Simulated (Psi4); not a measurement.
C3H12AsIn, charge +1, doublet, geometry from GFN2-xTB (such geometries of metal compounds can be far from the true shape) (a state made from the parent by changing its charge; the spin is typed, not shown lowest) (core potentials on In). Base run: TPSS/def2-SVP (Psi4).

Input for Psi4:
```
memory 2 GB

molecule {
1 2
In   -0.01769784    0.36759363    0.89775129
C     2.18799080    1.16977293    0.70122461
H     2.76210586    0.42379118    1.23999753
H     2.22758861    2.15105131    1.16173724
H     2.39608785    1.18612194   -0.36408780
C    -0.98582131   -1.25084585    2.09430197
H    -1.95685272   -1.46855813    1.64932627
H    -1.10815503   -0.91613224    3.12349966
H    -0.34276915   -2.13023535    2.05762486
C    -0.68393802    2.39536661   -0.09689251
H    -0.51177652    3.17973777    0.63233389
H    -1.73740560    2.22377920   -0.29208272
H    -0.09121499    2.51145826   -0.99882864
As   -0.10355377   -1.05252541   -1.83875029
H     0.55474527   -2.35296501   -2.13200987
H     0.36386285   -0.46921095   -3.12825232
H    -1.38113689   -1.50334922   -2.45211569
}

set {
  basis def2-svp
  reference uks
}

energy('tpss')
print_variables()
```

Variants of this job, named by their change:

| change | ΔE vs base (µEh) | SCF cycles | grid points | basis functions | outcome |
|---|---|---|---|---|---|
| base | 0.0 | 12 | 364967 | 160 | converged |
| guess = sadno | 0.0 | 14 | 364967 | 160 | converged |
| cholesky_tolerance = 1e-6 (with scf_type cd) | - | - | - | 160 | too little memory |
| damping_percentage = 50 | 20.4 | 46 | 364967 | 160 | converged |
| scf_type = dfdirj+cosx | 0.0 | 13 | 364967 | 160 | converged |
| e_convergence = 1e-8 | 0.0 | 13 | 364967 | 160 | converged |
| dft_radial_scheme = becke | -668 | 12 | 326920 | 160 | converged |
| cholesky_tolerance = 1e-3 (with scf_type cd) | - | - | - | 160 | too little memory |
| basis_guess = sto-3g | - | - | - | 160 | stopped with an error |
| scf_type = direct | 168 | 14 | 364967 | 160 | converged |
| df_basis_scf = cc-pvtz-jkfit | - | - | - | 160 | input refused |
| scf_type = disk_df | 0.0 | 12 | 364967 | 160 | converged |
| scf_initial_accelerator = ediis | 0.0 | 12 | 364967 | 160 | converged |

Open shells are given as the SCF converged; they aren't shown to be the lowest states, and a large step between rows can be another state.

- cholesky_tolerance = 1e-6 (with scf_type cd): ended with `Fatal Error: Disk algorithm for CD JK not implemented.`
- cholesky_tolerance = 1e-3 (with scf_type cd): ended with `Fatal Error: Disk algorithm for CD JK not implemented.` In both runs this comes from the memory given to the job: Psi4 keeps Cholesky vectors in memory alone, and scf_type cd is a valid setting that works in most runs.
- basis_guess = sto-3g: ended with `psi4.driver.p4util.exceptions.ValidationError: Projecting from basis (STO-3G) with (0) ECP electrons to basis (DEF2-SVP) with (28) ECP electrons will be a disaster. Select a compatible cast-up basis with 'set guess_basis YOUR_BASIS_HERE'.`
